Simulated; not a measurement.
Q: These are the eigenvalues of the occupied orbitals of an atom or ion with whole-number occupations (eV). All-electron calculation, Dirac Kohn-Sham, relativistic LDA (MacDonald-Vosko exchange, VWN5 correlation), spin-unpolarised, spherical densities, finite nucleus; Fermi nuclear charge, rms radius of each element as measured or else 0.836 A^(1/3) + 0.57 fm. Program: a radial shooting solver on a logarithmic mesh with Libxc functionals.

| orbital | eigenvalue |
|---|---|
| 1s1/2 | -148869.4 |
| 2s1/2 | -32308.97 |
| 2p1/2 | -31458.60 |
| 2p3/2 | -25390.66 |
| 3s1/2 | -11370.58 |
| 3p1/2 | -10988.88 |
| 3p3/2 | -9499.316 |
| 3d3/2 | -8925.733 |
| 3d5/2 | -8634.690 |
| 4s1/2 | -5537.753 |
| 4p1/2 | -5366.266 |
| 4p3/2 | -4845.369 |

Which element is it, and in what charge state? The configuration may be excited. Open shells, if any, fill j = l - 1/2 first.

A: Z = 101, mendelevium, charge +67: Md67+ in [Ar] 3d10 4s2 4p4. The list shows which subshells hold electrons but not how many an open one holds; the 1s level, -5470.8 hartree, gives Z - s = 104.6 by -(Z - s)^2/2, which with screening and relativity narrows Z to a few neighbours, and the depths of the outer levels then fix element, charge and occupations together.

Run time: the calculation behind this took 0.08 s of wall time on one thread (processor not recorded).
